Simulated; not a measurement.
C2H10B2⁺, that is diborane 1,1-di Me with one electron fewer. The state is a doublet with charge 1. Geometry PBE0-D4/def2-SVP, that of the neutral singlet; atoms count from 1.

Cartesian coordinates in Å:
```
B -0.0585 -0.0105 0.0238
C -0.3641 -1.3799 0.7545
C -1.1724 1.1018 -0.1330
H 1.0865 0.5465 0.5352
B 1.5790 0.2858 -0.6386
H 2.4240 -0.5653 -0.5149
H 1.8055 1.3309 -1.1958
H 0.5333 -0.2531 -1.1902
H -1.1887 -1.9047 0.2435
H -0.7155 -1.1907 1.7827
H 0.4949 -2.0641 0.8071
H -1.5410 1.4095 0.8599
H -2.0455 0.6910 -0.6673
H -0.8376 2.0027 -0.6669
```

Q: Estimate the Mulliken populations from the PBE0/def2-TZVP orbitals of the program.

A: 
```csv
atom,charge (e),spin (α − β)
B1,-0.12,0.15
C2,-0.35,0.25
C3,-0.35,0.25
H4,0.22,0.00
B5,-0.20,0.08
H6,0.15,0.11
H7,0.15,0.11
H8,0.22,0.00
H9,0.21,0.00
H10,0.21,0.00
H11,0.22,0.03
H12,0.21,0.00
H13,0.21,0.00
H14,0.22,0.03
```
Mulliken values and Mayer orders depend strongly on the basis.

Q: Where does the spin sit?

A: Summed by element: B 0.23, C 0.49, H 0.28, of 1 unpaired in all. Largest on single atoms: C2 0.25, C3 0.25, B1 0.15.

Q: And the Mayer bond orders between bonded heavy atoms (over 0.3)?

A: B1–C2 0.92 (1.58 Å); B1–C3 0.92 (1.58 Å); B1–B5 0.80 (1.79 Å).
